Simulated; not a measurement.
The rutherfordium ion Rf+, configuration [Rn] 5f14 6d1 7s2.

Method: Dirac Kohn-Sham, PBE, spin-unpolarised, spherical densities, point nucleus; open shells are shared between the two j in proportion to 2j + 1; speed of light set to 411.108 atomic units (3 times the physical value, a model run); computed with a radial shooting solver on a logarithmic mesh with Libxc functionals.

Energy parts (hartree):
total: -34698.8927
kinetic: 35429.7192
electron-nucleus: -82978.8181
Hartree: 13388.5739
exchange-correlation: -538.3677

Orbitals (lengths in bohr, moments of r in powers of bohr; r(90%) holds 90 % of the orbital's charge):
orbital  occ.  eigenvalue (hartree)  r(90%)      <r>  small-component weight
1s1/2       2             -4843.700  0.0254  0.01422                1.61e-02
2s1/2       2             -868.9528  0.0908  0.05912                3.68e-03
2p1/2       2             -843.9538  0.0803  0.04956                3.69e-03
2p3/2       4             -824.5043  0.0817  0.05070                3.62e-03
3s1/2       2             -228.0805   0.213   0.1466                1.30e-03
3p1/2       2             -215.6148   0.206   0.1384                1.30e-03
3p3/2       4             -211.0898   0.209   0.1404                1.28e-03
3d3/2       4             -188.1992   0.186   0.1209                1.27e-03
3d5/2       6             -186.9555   0.187   0.1216                1.27e-03
4s1/2       2             -61.48980   0.436   0.3068                4.93e-04
4p1/2       2             -55.49579   0.437   0.3043                4.82e-04
4p3/2       4             -54.25518   0.442   0.3079                4.74e-04
4d3/2       4             -43.20013   0.441   0.3002                4.52e-04
4d5/2       6             -42.88336   0.442   0.3014                4.49e-04
4f5/2       6             -27.47065   0.428   0.2813                4.13e-04
4f7/2       8             -27.37054   0.429   0.2819                4.12e-04
5s1/2       2             -14.00809   0.862   0.6136                1.72e-04
5p1/2       2             -11.50064   0.896   0.6324                1.61e-04
5p3/2       4             -11.17394   0.907   0.6401                1.57e-04
5d3/2       4              -6.76648   0.999   0.6907                1.33e-04
5d5/2       6              -6.69476    1.00   0.6936                1.32e-04
6s1/2       2              -2.19041    1.95    1.373                3.80e-05
6p1/2       2              -1.47300    2.20    1.530                3.02e-05
6p3/2       4              -1.42356    2.24    1.554                2.92e-05
5f5/2       6              -1.38528    1.37   0.8846                8.34e-05
5f7/2       8              -1.37137    1.38   0.8873                8.29e-05
6d3/2     0.4              -0.44092    3.48    2.265                1.32e-05
6d5/2     0.6              -0.43571    3.50    2.281                1.30e-05
7s1/2       2              -0.37852    5.12    3.572                5.37e-06

The highest occupied level is 7s1/2 at -10.300 eV. The density falls to 0.001 e/bohr^3 at r = 4.91 bohr.

The run behind this needed 0.42 s of wall time on one thread (processor not recorded).
